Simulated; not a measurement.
All-electron calculation, scalar-relativistic Kohn-Sham, SCAN, spin-polarised, spherical densities, finite nucleus; open shells are filled with parallel spins first (spin-orbit coupling, left out, can overturn this in heavy ions); meta-GGA in the generalised Kohn-Sham scheme; Fermi nuclear charge, rms radius of each element as measured or else 0.836 A^(1/3) + 0.57 fm. Program: a radial shooting solver on a logarithmic mesh with Libxc functionals. Each species is in its NIST ground configuration. Rank Rb+, Fr+, Cs+, K+ by mean radius of the outermost orbital (bohr), largest first.

Answer. Fr+ 2.23, Cs+ 2.06, Rb+ 1.71, K+ 1.42.

Cost: 8 timed runs behind this took 0.09 to 0.31 s of wall time each (median 0.17 s), on one thread (processor not recorded).
